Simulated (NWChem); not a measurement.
```tsv
	SMILES	formula	geometry optimised at
A	C[Te]C	C2H6Te	PBE0/def2-SVP
B	[Br][Sn][CH3]	CH3BrSn, singlet	PBE0/def2-SVP
C	[SiH]I	SiHI, singlet	PBE0-D3(BJ)/def2-TZVP
D	N[SiH2][SiH2]F	Si2NH6F	PBE-D3(BJ)/def2-SVP
```

**Question.** Rank by dipole moment, lowest first, as NWChem gives it at MN15-L/def2-SVP; def2 core potentials past Kr. Flexible species stand in one conformer each, which need not be the lowest.

**Answer.** C (0.49 D), A (1.05 D), D (1.32 D), B (2.83 D)
